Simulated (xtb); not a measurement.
Na$_{2}$, charge +1, doublet, at a GFN2-xTB geometry (such geometries of metal compounds can be far from the true shape) (a state made from the parent by changing its charge; the spin is typed, not shown lowest).

The xtb input:
```
$ xtb mol.xyz --gfn 0 --chrg 1 --uhf 1 --ohess --json

# file mol.xyz
2

Na    -0.00000000    -0.00000000    -1.65064203
Na     0.00000000     0.00000000     1.65064203
```

Question: What zero-point energy does GFN0-xTB (xtb 6.7.1) give?

Answer: 0.2 kcal/mol

Question: Predict the harmonic frequencies (imaginary ones negative) from GFN0-xTB.

Answer: 106 cm⁻¹

Question: Give the total energy at the end of the optimisation at the level GFN0-xTB.

Answer: 0.6072 Eh
